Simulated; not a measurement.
Neutral flerovium, configuration [Rn] 5f14 6d10 7s2 7p2 (a chosen configuration; the ground configuration is not known). All-electron calculation, scalar-relativistic Kohn-Sham, PBE, spin-polarised, spherical densities, finite nucleus; open shells are filled with parallel spins first (spin-orbit coupling, left out, can overturn this in heavy ions); Fermi nuclear charge, rms radius 6.1 fm (estimated from 0.836 A^(1/3) + 0.57 fm). Program: a radial shooting solver on a logarithmic mesh with Libxc functionals.

Local quantities along the radius. ELF = 1/(1 + alpha^2) is the electron localisation function; alpha = (tau - tau_W)/tau_unif compares the Pauli kinetic energy density with that of the uniform gas (summed over spins). tau is taken from the large components.

```
   r/bohr * ELF (the largest magnitude, 1, reaches the edge; | marks zero)
0.0009876 |                                                      *
 0.001168 |                                                      *
 0.001371 |                                                      *
 0.001609 |                                                      *
 0.001888 |                                                      *
 0.002233 |                                                      *
 0.002621 |                                                      *
 0.003076 |                                                      *
 0.003609 |                                                     *
  0.00427 |                                                     *
 0.005011 |                                                    *
  0.00588 |                                                  *
   0.0069 |                                             *
 0.008162 |                                    *
 0.009579 |                           *
  0.01124 |                    *
  0.01319 |                 *
   0.0156 |                    *
  0.01831 |                           *
  0.02149 |                                  *
  0.02522 |                                       *
  0.02983 |                                         *
  0.03501 |                                     *
  0.04108 |                             *
  0.04821 |                     *
  0.05703 |                   *
  0.06692 |                         *
  0.07853 |                                  *
  0.09216 |                                     *
    0.109 |                                *
   0.1279 |                      *
   0.1501 |                  *
   0.1762 |                          *
   0.2084 |                                    *
   0.2446 |                                     *
    0.287 |                            *
   0.3368 |                *
   0.3984 |                    *
   0.4676 |                                *
   0.5487 |                                   *
   0.6439 |                              *
   0.7617 |                        *
   0.8939 |                       *
    1.049 |                           *
    1.231 |                              *
    1.456 |                             *
    1.709 |                           *
    2.005 |                         *
    2.353 |                       *
    2.784 |                      *
    3.267 |                      *
    3.834 |                       *
    4.499 |                      *
    5.322 |                  *
    6.245 |           *
    7.329 |    *
      8.6 |*
    10.17 *
    11.94 *
```

On this mesh the ELF has minima near r = 0.013, 0.057, 0.15, 0.34, 0.89 bohr, which separate the shells, and maxima near 0.030 (0.76), 0.092 (0.69), 0.24 (0.69), 0.55 (0.65), 1.2 (0.56), 3.8 (0.44).

Self-consistent cycle (total energy in hartree, residual of the potential): 1: -49233.10164, 2e+01; 2: -49236.08483, 1e+01; 3: -49232.03637, 2e+00; 4: -49230.82820, 2e-01; 5: -49230.81865, 2e-02; 6: -49230.82649, 3e-03; 7: -49230.82694, 4e-04; 8: -49230.82700, 4e-04; 9: -49230.82700, 2e-05; 10: -49230.82700, 5e-05; 11: -49230.82700, 3e-06; 12: -49230.82700, 1e-07; 13: -49230.82700, 6e-08; 14: -49230.82700, 2e-09.

Timing: the run behind this needed 0.36 s of wall time on one thread (processor not recorded).
